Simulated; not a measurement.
Start from `C=C[SiH](O)[SiH](O)O` and change one atom or group to get `C=C[SiH](O)I`.

PBE0-D4/def2-TZVP geometries, multiplicity 1. Each molecule was computed in one conformer, which needn't be the lowest.

Elements past krypton have def2 core potentials.

```
                                          property  `C=C[SiH](O)[SiH](O)O`
               HOMO–LUMO gap (PBE/def2-TZVPP) / eV                    4.65
                LUMO energy (PBE0/def2-TZVPP) / eV                   -0.82
size of the dipole moment (ωB97M-V/def2-TZVPP) / D                    1.57
             HOMO–LUMO gap (B3LYP/def2-TZVPP) / eV                    6.44
               HOMO energy (B3LYP/def2-TZVPP) / eV                   -7.46
    size of the dipole moment (PBE/def2-TZVPP) / D                    1.50
```

Task: Give the same properties after the change, and the shifts. (Estimate.)

Result: Computed: 
| property | `C=C[SiH](O)I` | shift |
| --- | --- | --- |
| HOMO–LUMO gap (PBE/def2-TZVPP) / eV | 4.47 | -0.18 |
| LUMO energy (PBE0/def2-TZVPP) / eV | -0.99 | -0.17 |
| size of the dipole moment (ωB97M-V/def2-TZVPP) / D | 1.97 | 0.40 |
| HOMO–LUMO gap (B3LYP/def2-TZVPP) / eV | 6.11 | -0.33 |
| HOMO energy (B3LYP/def2-TZVPP) / eV | -7.29 | 0.17 |
| size of the dipole moment (PBE/def2-TZVPP) / D | 1.83 | 0.33 |

With PBE0 the HOMO rises by 0.10 eV and the LUMO falls by 0.17 eV, so the gap narrows by about 0.27 eV. PBE moves the HOMO by 0.00 eV and ωB97M-V by 0.06 eV. Dipoles are sizes alone; their direction can turn.

B3LYP here is the variant with VWN-RPA as its local correlation; programs differ in this.

Spin–orbit coupling is left out; it splits and shifts lone-pair levels of the heavy atoms by tenths of an eV.

Positive LUMOs are unbound, so they and the gaps depend on the basis.

Wall-clock times of runs on species here (10 to 15 atoms): PBE0-D4/def2-TZVPP single point (2 runs), 3 to 4.6 s each on 2 to 4 threads, plus one NVIDIA H100 GPU for one of the runs; B97M-V/def2-TZVPP single point, 8.5 s on 4 threads; PBE0-D4/def2-TZVP relaxation (2 runs), 45 to 84 s each on 2 to 4 threads, plus one NVIDIA H100 GPU for one of the runs; PBE0-D4/def2-TZVP vibrational analysis, 2.5 min on 4 threads. They ran on AMD EPYC 7R13 or Arm Neoverse V2. The hosts and some GPUs were shared, and the program was a development build.
